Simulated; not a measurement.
The numbers below are computed, except where a source is named.
Problem. Level of theory: scalar-relativistic Kohn-Sham, LB94 model potential, spin-polarised, spherical densities, finite nucleus; open shells are filled with parallel spins first (spin-orbit coupling, left out, can overturn this in heavy ions); Fermi nuclear charge, rms radius of each element as measured or else 0.836 A^(1/3) + 0.57 fm (a radial shooting solver on a logarithmic mesh with Libxc functionals). Response by self-consistent Sternheimer equations with the Hartree and adiabatic LDA kernel, the relativistic mass of each level held fixed and spin-orbit coupling left out. For heavy and open-shell atoms this level of theory can miss by tens of per cent. Estimate the static dipole polarisabilities of Cm5+ ([Rn] 5f5) and Cm3+ ([Rn] 5f7) and the C6 coefficients of the three pairs.

Solution. alpha = 5.232 and 8.342 bohr^3; C6 = 33.63 (Cm5+-Cm5+), 44.74 (Cm5+-Cm3+), 60.25 (Cm3+-Cm3+) hartree bohr^6.

Run times: of two timed runs behind this, the shorter took 2.4 s of wall time and the longer 2.5 s, on one thread (processor not recorded).
